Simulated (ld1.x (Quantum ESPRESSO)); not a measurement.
**Cutoff test, uranium, TM**

```
Element                 : uranium (U)
Generator               : ld1.x (Quantum ESPRESSO) 7.5
Type                    : norm-conserving Troullier–Martins (Kleinman–Bylander form)
Functional              : LDA (PZ)
Relativity              : scalar-relativistic
Frozen core             : [Xe] 4f14 5d10 6s2
Valence charge          : 12
Reference configuration : 5f3 6p6 6d1 7s2 7p0
Partial waves           : 6p (bound): rc 1.85 bohr; 6d (bound): rc 2.75 bohr; 5f (bound): rc 1.40 bohr; 7s (bound): rc 2.90 bohr
Local potential         : the s channel
Core correction         : a·sin(br)/r model core, default radius (core density twice the valence density)
```

The pseudo-atom Hamiltonian at the reference potential is diagonalised in spherical Bessel functions j_l(qr) that vanish at 20 bohr, with q² up to the cutoff. All-electron valence levels (Ry): 6p -1.7175, 7p -0.0900, 6d -0.1819, 5f -0.2561, 7s -0.3237.

Task: How do the lowest levels (Ry) of each channel move with the cutoff, and are there ghosts?

Result:

```csv
cutoff (Ry),p #1,p #2,d #1,f #1,f #2,s #1,Σ f·Δε (mRy)
8,-1.6058,-0.0724,-0.1783,0.0964,0.2020,-0.3213,1736.0
18,-1.6863,-0.0745,-0.1818,0.0964,0.2019,-0.3234,1245.6
40,-1.7149,-0.0748,-0.1819,0.0962,0.1997,-0.3236,1072.8
60,-1.7174,-0.0749,-0.1819,-0.0114,0.0978,-0.3236,734.9
110,-1.7175,-0.0749,-0.1819,-0.2545,0.0969,-0.3237,4.7
180,-1.7175,-0.0749,-0.1819,-0.2560,0.0969,-0.3237,0.1
400,-1.7175,-0.0749,-0.1819,-0.2561,0.0969,-0.3237,0.0
```

Result: no extra level below or beside the all-electron valence levels (p, d, f, s tested); 10 mRy is reached at 110 Ry and 1 mRy at 140 Ry.

Its largest configuration-test error is -610 meV.

Time and hardware: the calculation behind this took 2.2 s on one thread (processor not recorded).
